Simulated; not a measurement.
Computed with an electronic-structure code on PBE0-D4/def2-TZVP structures; ΔE is electronic, products minus reactants. CCSD(T)/CBS is the MP2 limit (def2-TZVPP, def2-QZVPP) plus CCSD(T) − MP2 in def2-TZVPP, frozen cores. This one scheme is used for every species. Double bonds are as drawn, so ΔE can hold a change between cis and trans. One conformer a species, not always the lowest.

`CB/C=C/O` + `CCCCS` → `CCCCSC` + `B/C=C/O`  (substitution at a C–B bond)

`CB/C=C/O`:

```xyz
12

C     1.445    0.799    0.691
B     0.217   -0.039    1.189
C    -0.891   -0.600    0.305
C    -0.898   -0.409   -1.022
O    -1.859   -0.890   -1.824
H     1.462    1.762    1.215
H     2.372    0.299    0.998
H     1.512    0.999   -0.381
H     0.154   -0.253    2.371
H    -1.718   -1.176    0.715
H    -0.112    0.155   -1.521
H    -1.684   -0.647   -2.737
```

`CCCCS`:

Cartesian coordinates in Å:
```
C 1.404 -0.151 1.662
C 0.115 0.287 0.989
C 0.069 -0.083 -0.486
C -1.223 0.347 -1.153
S -1.301 -0.004 -2.928
H 1.532 -1.235 1.600
H 1.419 0.126 2.719
H 2.273 0.310 1.185
H -0.741 -0.164 1.504
H -0.005 1.371 1.093
H 0.187 -1.168 -0.594
H 0.914 0.370 -1.014
H -1.345 1.432 -1.087
H -2.089 -0.099 -0.660
H -1.208 -1.340 -2.829
```

`CCCCSC`:

Z-matrix (Å, degrees):
```
C
C 1 1.518
H 1 1.094 2 111.4
H 1 1.092 2 111.5 3 120.3
H 1 1.094 2 111.1 3 -119.7
C 2 1.519 1 112.7 3 59.4
H 2 1.097 1 109.7 3 -62.3
H 2 1.094 1 110.1 3 -178.7
C 6 1.520 2 114.1 1 178.9
H 6 1.097 2 109.4 1 -60.0
H 6 1.096 2 109.6 1 55.5
S 9 1.807 6 115.7 2 -64.3
H 9 1.094 6 110.2 2 54.0
H 9 1.094 6 110.9 2 172.2
C 12 1.796 9 100.4 6 -70.0
H 15 1.090 12 106.8 9 -175.5
H 15 1.092 12 111.0 9 -57.3
H 15 1.091 12 112.1 9 65.9
```

`B/C=C/O`:

Cartesian coordinates in Å:
```
B 0.796 0.322 -1.333
C 0.096 0.469 -0.004
C -0.441 -0.623 0.577
O -1.090 -0.682 1.738
H 0.858 -0.763 -1.841
H 1.290 1.257 -1.894
H 0.000 1.422 0.517
H -0.381 -1.603 0.112
H -1.128 0.200 2.128
```

```tsv
level	ΔE (kJ/mol)
CCSD/def2-TZVPP	41.7
SCS-MP2/def2-QZVPP	36.8
```

**Question.** What does CCSD(T)/CBS give? (An estimate is asked.)

**Answer.** The program gave: +39.2 kJ/mol. The listed levels differ from it by 2.5, -2.4 kJ/mol.

Largest T1 diagnostic among the species: 0.013.

The D4 term adds −5.0 kJ/mol with B3LYP and −2.8 kJ/mol with PBE0; it sums over pairs of atoms, weighted by their polarisabilities, and B3LYP, whose exchange is more repulsive, gets the larger term.

B3LYP here is the variant with VWN-RPA as its local correlation; programs differ in this.

CCSD(T)/CBS has its own doubt, a few kJ/mol and more with outer-core shells, so smaller differences from it don't rank the levels.

Wall-clock times of runs on species here (9 to 18 atoms): PBE0-D4/def2-TZVPP single point (4 runs), 1.2 to 4.6 s each on 2 to 4 threads, plus one NVIDIA H100 GPU for one of the runs; CCSD(T)/def2-QZVPP single point, 7.5 s on one NVIDIA H100 GPU, with 2 threads; MP2/def2-QZVPP single point (3 runs), 4.8 to 45 s each on 2 to 4 threads, plus one NVIDIA H100 GPU for one of the runs; PBE0-D4/def2-TZVP relaxation (4 runs), 13 to 26 s each on 2 to 4 threads, plus one NVIDIA H100 GPU for one of the runs; CCSD(T)/def2-TZVPP single point (4 runs), 2.2 s to 18 min each on 2 to 4 threads, plus one NVIDIA H100 GPU for 2 of the runs; PBE0-D4/def2-TZVP vibrational analysis (2 runs), 72 s to 4.7 min each on 4 threads. They ran on various AMD EPYC, Arm Neoverse and Intel Xeon processors. The hosts and some GPUs were shared, and the program was a development build.
